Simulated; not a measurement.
Reactions of C₃H₄ClFO, SMILES `OCC(F)=CCl`.

Computed with an electronic-structure code on PBE0-D4/def2-TZVP structures; ΔE is electronic, products minus reactants. CCSD(T)/CBS is the MP2 limit (def2-TZVPP, def2-QZVPP) plus CCSD(T) − MP2 in def2-TZVPP, frozen cores. This one scheme is used for every species, atoms too. Double bonds are as drawn, so ΔE can hold a change between cis and trans. Functionals use def2-TZVPP. Open shells (•) are unrestricted, without spin–orbit coupling. Spin–orbit coupling would lower the free atoms: a little for C, Cl, F, O. One conformer a species, not always the lowest.

```
                                         reaction  CCSD(T)/CBS(def2) (kJ/mol)
`OC/C(F)=C/Cl` + SiH₄ → `F/C(=C/Cl)C[SiH3]` + H₂O                         -92
     `OC/C(F)=C/Cl` → 3 C• + Cl• + F• + 4 H• + O•                        3952
         `OC/C(F)=C/Cl` + H₂ → `F/C=C/Cl` + CH₃OH                           ?
                   `OC/C(F)=C/Cl` → `FC1(Cl)COC1`                          33
    `OC/C(F)=C/Cl` + `NCN` → `NCNCO` + `F/C=C/Cl`                           ?
          `OC/C(F)=C/Cl` + H₂ → `OC/C=C/Cl` + H–F                        -102
    `OC/C(F)=C/Cl` + `NCS` → `NCSCO` + `F/C=C/Cl`                           6
       `OC/C(F)=C/Cl` + H–F → `FC(F)=CCl` + CH₃OH                          66
```

(1) Fill in the missing values. (An estimate is asked.)

Largest T1 diagnostic: 0.012, for `FC(F)=CCl`.

Results:

(1) The program gave: `OC/C(F)=C/Cl` + H₂ → `F/C=C/Cl` + CH₃OH: -28.1 kJ/mol; `OC/C(F)=C/Cl` + `NCN` → `NCNCO` + `F/C=C/Cl`: +17.0 kJ/mol.

Wall times of runs on species here (2 to 9 atoms): CCSD(T)/def2-QZVPP single point (5 runs), 0.15 to 87 s each on 2 threads; PBE0-D4/def2-TZVP vibrational analysis (9 runs), 0.15 to 65 s each on 2 to 4 threads. They ran on various Arm Neoverse and Intel Xeon processors (where recorded). Some hosts were shared, and the program was a development build.
